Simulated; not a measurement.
A set of 12 reactions (group exchange), with CCSD(T)/CBS values in kJ/mol:

```csv
reaction,ΔE
`[CH3][SnH2][CH2][SiH3]` + `C=CF` → `C=[C](F)[SnH2][CH3]` + `C[SiH3]`,11.2
`BBC=C` + `CBS` → `BCBS` + `BC=C`,-25.4
`F[CH]([AlH2])[SiH3]` + `CN[SiH2]N` → `N[SiH2]N[CH2][AlH2]` + `FC[SiH3]`,9.5
`[CH3][Ge]([OH])([OH])[GeH3]` + SiH₄ → `[OH][Ge]([OH])([SiH3])[GeH3]` + CH₄,-16.2
`[SeH]C1BO1` + `[Cl][GaH][Cl]` → `[Cl][Ga]([Cl])[SeH]` + `B1CO1`,-140.2
`C[SiH2]BBr` + `COCCCl` → `COBBr` + `C[SiH2]CCCl`,-229.8
`CC(F)[SiH2][SiH3]` + `[CH3][InH2]` → `CC(F)[SiH2][CH2][InH2]` + SiH₄,-52.7
`[SiH3]O[SiH3]` + `[SiH3][SiH2][SiH2][SiH2][GeH3]` → `[SiH3][SiH2][SiH2][SiH2][GeH2][SiH3]` + `O[SiH3]`,77.6
`CC(=O)N(C)C` + `CCC(C)O` → `CCC(C)(C)O` + `CNC(C)=O`,-41.4
`O=CB[TeH]` + `C1[O][AlH][SiH2]1` → `[TeH]C1[O][AlH][SiH2]1` + `BC=O`,104.2
`F[SiH](F)[GeH3]` + `[AlH3]` → `F[SiH]([AlH2])[GeH3]` + H–F,143.6
`C[B](F)[SbH][Cl]` + SiH₄ → `[SiH3][SbH][Cl]` + `CBF`,-27.1
```

Computed with an electronic-structure code on PBE0-D4/def2-TZVP structures; ΔE is electronic, products minus reactants. CBS: MP2 limit from def2 TZ/QZ plus the TZ coupled-cluster correction, frozen cores. This one scheme is used for every species. DFT in def2-TZVPP. B3LYP here is the variant with VWN-RPA as its local correlation; programs differ in this. Elements past krypton have def2 core potentials. For Br, Ga, Ge, In, Sb, Se, Sn, Te outer-core shells are correlated without core-valence functions, which leaves a few kJ/mol of doubt a bond. Scalar relativity is left out up to krypton. Each species was taken in one conformer, which may not be the lowest. Close contacts that the SMILES don't draw, and that count in the energies: In···F 2.49 Å in `CC(F)[SiH2][CH2][InH2]`.

Problem. Give the mean, mean absolute and largest difference (level minus CCSD(T)/CBS, kJ/mol) for: PBE-D4, PBE0-D4, B3LYP-D4, ωB97X-V, ωB97M-V, B2PLYP, HF/def2-TZVPP, MP2/def2-TZVPP, CCSD/def2-TZVPP, CCSD(T)/def2-TZVPP, MP2/def2-QZVPP, SCS-MP2/def2-QZVPP, HF/CBS(def2), CCSD/CBS(def2). (Best estimate.)

Solution. The calculation gave: 
```csv
level,mean,mean absolute,largest
PBE-D4,-0.3,10.2,25.0
PBE0-D4,0.1,7.3,20.8
B3LYP-D4,1.5,3.9,12.8
ωB97X-V,2.7,3.8,9.8
ωB97M-V,1.1,2.8,11.1
B2PLYP,2.8,5.0,12.8
HF/def2-TZVPP,8.0,12.0,39.5
MP2/def2-TZVPP,-0.2,3.9,-11.4
CCSD/def2-TZVPP,2.9,3.3,7.9
CCSD(T)/def2-TZVPP,1.7,2.2,4.7
MP2/def2-QZVPP,-1.1,4.3,-12.6
SCS-MP2/def2-QZVPP,1.5,4.4,13.5
HF/CBS(def2),8.4,12.4,43.3
CCSD/CBS(def2),1.2,2.0,5.4
```

The largest T1 diagnostic in the set is 0.021, for `BC=O` (customary mark 0.02).

CCSD(T)/CBS is a level of theory with its own doubt, and the functionals carry their triple-zeta basis error, so these figures describe this set and don't rank the functionals.

Wall-clock times of runs on species here (2 to 20 atoms): PBE-D4/def2-TZVPP single point (46 runs), 0.2 to 16 s each on 2 to 4 threads, plus one NVIDIA H100 GPU for 8 of the runs; B97M-V/def2-TZVPP single point (34 runs), 0.45 to 24 s each on 2 to 4 threads, plus one NVIDIA H100 GPU for 4 of the runs; MP2/def2-QZVPP single point (40 runs), 3.8 to 55 s each on 2 to 4 threads, plus one NVIDIA H100 GPU for 8 of the runs; PBE0-D4/def2-TZVP vibrational analysis (32 runs), 1.2 s to 5.5 min each on 2 to 4 threads, plus one NVIDIA H100 GPU for 2 of the runs. They ran on various AMD EPYC, Arm Neoverse and Intel Xeon processors (where recorded). Some hosts and some GPUs were shared, and the program was a development build.
